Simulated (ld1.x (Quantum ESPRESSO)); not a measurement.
Before and after: TM potential for thorium

| Item | Value |
| --- | --- |
| Element | thorium |
| Generator | ld1.x (Quantum ESPRESSO) 7.5 |
| Type | norm-conserving Troullier–Martins (Kleinman–Bylander form) |
| Functional | PBE |
| Relativity | fully relativistic |
| Frozen core | [Rn] |
| Valence charge | 4 |
| Reference configuration | 5f0 6d2 7s2 7p0 |
| Partial waves | 7s (bound): rc 2.90 bohr; 7p (bound, empty): rc 3.70 bohr; 6d (bound): rc 4.10 bohr; 5f (bound, empty): rc 1.50 bohr |
| Local potential | all-electron potential smoothed inside 1.20 bohr (lloc = -1) |
| Core correction | a·sin(br)/r model core inside 1.20 bohr |

Open shells are filled in proportion to 2j + 1 (rel_dist='average').

All-electron outer shells of the reference configuration (PBE, scalar-relativistic, ld1.x):

```csv
shell,level (eV),outermost node (bohr),outermost maximum (bohr)
6s,-45.89,0.81,1.42
6p,-23.33,0.93,1.67
7s,-4.41,1.82,3.53
5f,-3.80,0.46,1.15
6d,-3.08,1.13,2.43
7p,-1.25,2.27,4.89
```

Change: wave 5f (bound): rc 1.50 bohr becomes 5f (bound): rc 0.96 bohr.

Cutoffs: the cutoffs (Ry, on a coarse ladder) from which the occupation-weighted sum of valence levels, in a spherical-Bessel basis at the reference potential, stays within 10 and 1 mRy of its value at 400 Ry; they do not see the model core or the augmentation charge, which bear on the density cutoff. Errors are all-electron minus pseudo energies relative to the spin-unpolarised reference configuration.

Question: Predict the effect on cutoff, ghosts and configuration errors.

Answer: The potential gets neither clearly harder nor softer (8 Ry and 18 Ry → 8 Ry and 18 Ry); the bound ghosts move from d, p, s to d, f, p, s; the errors of the 6 common tests hardly move; the range in which the f7/2 phases agree widens (upper end 2.8 → at the end of the scan).

```csv
quantity,base,changed
"cutoff, loose",8 Ry,8 Ry
"cutoff, tight",18 Ry,18 Ry
bound ghosts,"s, p1/2, p3/2, d5/2, d3/2","f7/2, s, p1/2, p3/2, d5/2, d3/2"
"tests counted (converged, no solver errors)",6 of 7,6 of 7
"error for 5f0 6d2 7s1 7p0, meV [ΔE 6.89 eV]",-5.4,-5.4
"error for 5f0 6d2 7s0 7p0, meV [ΔE 19.07 eV]",-56,-56
"error for 5f0 6d3 7s1 7p0, meV [ΔE 1.42 eV]",-21,-21
"error for 5f0 6d1 7s2 7p0, meV [ΔE 6.19 eV]",-24,-24
"error for 5f1 6d1 7s2 7p0, meV [ΔE 0.35 eV]",-395,-409
"error for 5f0 6d2 7s0 7p2, meV [ΔE 6.54 eV]",-26,-26
s: phases at 4.46 bohr within 0.05 rad from the reference energy up to (Ry; the scan ends near 5),0.5,0.5
p1/2: phases at 4.46 bohr within 0.05 rad from the reference energy up to (Ry; the scan ends near 5),1.2,1.2
p3/2: phases at 4.46 bohr within 0.05 rad from the reference energy up to (Ry; the scan ends near 5),0.8,0.8
d3/2: phases at 4.46 bohr within 0.05 rad from the reference energy up to (Ry; the scan ends near 5),3.8,3.8
d5/2: phases at 4.46 bohr within 0.05 rad from the reference energy up to (Ry; the scan ends near 5),3.6,3.6
f5/2: phases at 4.46 bohr within 0.05 rad from the reference energy up to (Ry; the scan ends near 5),2.8,n/a
f7/2: phases at 4.46 bohr within 0.05 rad from the reference energy up to (Ry; the scan ends near 5),2.8,to the end of the scan
```

Base: The cutoffs count occupied waves only; the empty 5f level needs 90 Ry at the loose tolerance. Tests not counted: 5f0 6d1 7s0 7p0 (solver errors, printed error -5.0 eV). Changed file: The cutoffs count occupied waves only; the empty 5f level needs 200 Ry at the loose tolerance. Tests not counted: 5f0 6d1 7s0 7p0 (solver errors, printed error -5.0 eV). A true bound ghost makes a file unfit for plane-wave use even where its test errors are small: the radial tests pick states by their node count and pass the ghost by. Where a test does run into it, the solver fails or the error is huge.

Time and hardware: of two timed runs behind this, the shorter took 3.3 s of wall time and the longer 3.4 s, on one thread (processor not recorded).
